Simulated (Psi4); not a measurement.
sulfur trioxide (O$_{3}$S), singlet, at a GFN2-xTB geometry.

Here is a job for Psi4.
```
memory 2 GB

molecule mol {
0 1
  O    -0.691787   -1.236790   -0.046012
  S    -0.000000    0.000000   -0.000000
  O    -0.725140    1.218401   -0.002092
  O     1.416927    0.018388    0.048104
}

set basis 6-31g**
set reference rks
set scf_type pk
set puream true
set d_convergence 1e-8
set dft_radial_points 99
set dft_spherical_points 590

energy('pbe')
print_variables()
```

Problem. What does this run give for the nuclear repulsion energy, number of basis functions, dipole moment, total energy?

Solution. 
nuclear repulsion energy: 184.6893 Eh
number of basis functions: 60
dipole moment: 0.00 D
total energy: -623.3628 Eh
